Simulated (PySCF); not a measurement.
## From a computed spectrum to the compound

A species of 11 atoms with charge 1 has these harmonic modes (PBE0, small Gaussian bases with core potentials, PySCF 2.14.0):

```tsv
cm⁻¹	km/mol	symmetry
-21	–	a2
-20	–	b2
59	0.0	a1
149	22.6	b1
167	0.0	a2
198	70.0	b2
224	30.4	a1
482	119.7	b1
485	16.1	a1
1159	303.4	b1
1165	2.9	b2
1165	22.2	a1
1165	0.0	a2
1169	218.4	b1
1192	223.9	a1
1462	24.9	b1
1464	0.5	a1
1466	0.3	b1
1468	0.0	a2
1468	16.0	a1
1468	19.9	b2
3038	54.4	b1
3038	33.7	a1
3140	0.0	a2
3140	24.8	b2
3141	13.4	b1
3142	10.5	a1
```

(1) Which species is it, and in which structure?

## Answers

(1) [La(OCH3)2]+ (singlet):
```xyz
11

La    0.0000    0.0000   -0.5426
O     1.6862    0.0000    0.6916
C     2.6464    0.0000    1.7154
H     3.6626    0.0000    1.2888
H     2.5357    0.8931    2.3517
H     2.5357   -0.8931    2.3517
O    -1.6862    0.0000    0.6916
C    -2.6464    0.0000    1.7154
H    -3.6626    0.0000    1.2888
H    -2.5357   -0.8931    2.3517
H    -2.5357    0.8931    2.3517
```
 Negative wavenumbers this small are taken as noise. 
 Other answers can fit too; this one was computed.

Time and hardware: the PySCF run behind this (11 atoms in its input) needed 1.9 min of wall time on 2 threads of Arm Neoverse V2. The host was shared with other jobs.
